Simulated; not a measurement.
Species: Tb4+. Configuration: [Xe] 4f7 (the NIST ground configuration). Method: scalar-relativistic Kohn-Sham, exchange-only r2SCAN, spin-polarised, spherical densities, finite nucleus; open shells are filled with parallel spins first (spin-orbit coupling, left out, can overturn this in heavy ions); meta-GGA in the generalised Kohn-Sham scheme; Fermi nuclear charge, rms radius 5.06 fm; computed with a radial shooting solver on a logarithmic mesh with Libxc functionals.

Local quantities along the radius. ELF = 1/(1 + alpha^2) is the electron localisation function; alpha = (tau - tau_W)/tau_unif compares the Pauli kinetic energy density with that of the uniform gas (summed over spins); 4 pi r^2 rho is in e/bohr; -r V(r) is the screened charge that the Kohn-Sham potential of spin up presents (atomic units). tau is taken from the large components.

r (bohr)    ELF    alpha  4 pi r^2 rho  -r V(r)
0.002103  0.999  0.02779         14.10    64.28
0.002804  0.999  0.03157         21.36    64.02
0.00371   0.999  0.03760         31.06    63.68
0.004949  0.998  0.04806         43.87    63.23
0.0066    0.996  0.06678         58.77    62.64
0.008733  0.990   0.1016         73.07    61.90
0.01165   0.970   0.1771         83.87    60.92
0.01554   0.890   0.3518         86.92    59.69
0.02056   0.650   0.7332         82.32    58.11
0.02742   0.367    1.312         76.95    56.08
0.03657   0.365    1.318         82.77    53.75
0.04838   0.601   0.8145         101.5    51.10
0.06453   0.744   0.5859         115.7    47.77
0.08607   0.607   0.8046         104.9    43.87
0.1139    0.346    1.376         87.63    39.57
0.1519    0.509   0.9817         95.28    35.03
0.2026    0.741   0.5905         100.3    30.21
0.268     0.537   0.9288         67.34    25.29
0.3575    0.238    1.791         43.29    20.30
0.4768    0.664   0.7119         51.64    16.25
0.636     0.686   0.6761         42.40    12.25
0.8415    0.385    1.263         21.94    9.174
1.122     0.425    1.163         12.88    7.184
1.497     0.690   0.6702         7.931    5.887
1.981     0.596   0.8231         2.879    4.923
2.642     0.166    2.244        0.4470    4.157
3.523     0.006    13.26       0.02461    4.137
4.662     0.000    179.2     0.0004201    4.030

On this mesh the ELF has minima near r = 0.032, 0.11, 0.36, 0.97 bohr, which separate the shells, and maxima near 0.065 (0.74), 0.20 (0.74), 0.55 (0.73), 1.7 (0.69).

Run time: the calculation behind this took 0.21 s (wall time) on one thread of Arm Neoverse V2. The host was shared with other jobs, which can slow a run.
